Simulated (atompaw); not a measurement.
# gallium (Ga): PAW (atompaw) pseudisation with LDA (PW92), scalar-relativistic reference atom.

```
Element                 : Ga
Generator               : atompaw 4.2.0.5
Type                    : PAW
Functional              : LDA (PW92)
Relativity              : scalar-relativistic
Frozen core             : [Ar]
Valence charge          : 13
Reference configuration : 3d10 4s1.75 4p1.25
Partial waves           : 4s (bound): rc 1.75 bohr; 4s channel at 2.1 Ry: rc 2.55 bohr; 4p (bound): rc 2.55 bohr; 4p channel at 1.25 Ry: rc 2.55 bohr; 3d (bound): rc 1.35 bohr; 3d channel at 1.6 Ry: rc 1.35 bohr; 4f channel at -0.1 Ry: rc 2.25 bohr; 4f channel at 0.7 Ry: rc 2.55 bohr
Local potential         : troulliermartins scheme with l = 4 at 0 Ry, radius 2.40 bohr
Core correction         : smooth core density matched at 2.10 bohr
Augmentation charge     : sinc compensation charge, radius 2.05 bohr; PAW radius 2.55 bohr; waves and projectors: custom polynom2 7 10 vanderbiltortho
```

All-electron outer shells of the reference configuration (LDA (PW92), scalar-relativistic, ld1.x):

| shell | level (eV) | outermost node (bohr) | outermost maximum (bohr) |
| --- | --- | --- | --- |
| 3s | -147.94 | 0.27 | 0.56 |
| 3p | -99.16 | 0.24 | 0.56 |
| 3d | -19.90 | – | 0.53 |
| 4s | -9.47 | 0.81 | 1.87 |
| 4p | -2.94 | 0.87 | 2.50 |

**Question.** Does this generation succeed?

**Answer.** No. atompaw 4.2.0.5 stopped with "atompaw: The overlap operator has at least one negative eigenvalue!": the overlap operator built from these waves and projectors is not positive definite.

Cost: the atompaw run behind this lasted 9 s of wall time on one thread (processor not recorded).
